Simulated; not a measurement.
Results of a calculation; reference values are marked as such.
Th+, configuration [Rn] 5f1 6d1 7p1 (not the ground configuration). Level of theory: scalar-relativistic Kohn-Sham, PBEsol, spin-polarised, spherical densities, finite nucleus; open shells are filled with parallel spins first (spin-orbit coupling, left out, can overturn this in heavy ions); Fermi nuclear charge, rms radius 5.7848 fm (a radial shooting solver on a logarithmic mesh with Libxc functionals).

Unscreened Slater integrals over Kohn-Sham orbitals (eV). They are taken over the spin-up orbitals.

integral,value
"F0(7p,7p)",4.9225
"F2(7p,7p)",2.7391
"F0(7p,5f)",6.2067
"F2(7p,5f)",1.3683
"G2(7p,5f)",0.42033
"G4(7p,5f)",0.36790
"F0(7p,6d)",5.7657
"F2(7p,6d)",2.3493
"G1(7p,6d)",1.5190
"G3(7p,6d)",1.1368
"F0(7p,6p)",6.1414
"F2(7p,6p)",1.5402
"G0(7p,6p)",0.27201
"G2(7p,6p)",0.37907
"F0(5f,5f)",14.821
"F2(5f,5f)",7.1020
"F4(5f,5f)",4.5349
"F6(5f,5f)",3.2916
"F0(5f,6d)",9.7949
"F2(5f,6d)",3.6440
"F4(5f,6d)",2.0690
"G1(5f,6d)",2.8242
"G3(5f,6d)",1.9530
"G5(5f,6d)",1.4277
"F0(5f,6p)",13.519
"F2(5f,6p)",6.4257
"G2(5f,6p)",4.9855
"G4(5f,6p)",3.5461
"F0(6d,6d)",8.1537
"F2(6d,6d)",4.2939
"F4(6d,6d)",2.8459
"F0(6d,6p)",9.6456
"F2(6d,6p)",4.4242
"G1(6d,6p)",4.6392
"G3(6d,6p)",2.9108
"F0(6p,6p)",12.859
"F2(6p,6p)",7.0343

Derived for the open shells (J is the average intra-shell exchange parameter used in DFT+U). 5f: F4/F2 = 0.639, F6/F2 = 0.463, J = (286 F2 + 195 F4 + 250 F6)/6435 = 0.5809 eV. 6d: Racah B = F2/49 - 5 F4/441 = 0.05536 eV, C = 35 F4/441 = 0.2259 eV, C/B = 4.08, F4/F2 = 0.663, J = (F2 + F4)/14 = 0.5100 eV. 7p: J = F2/5 = 0.5478 eV.

The run behind this needed 0.36 s of wall time on one thread (processor not recorded).
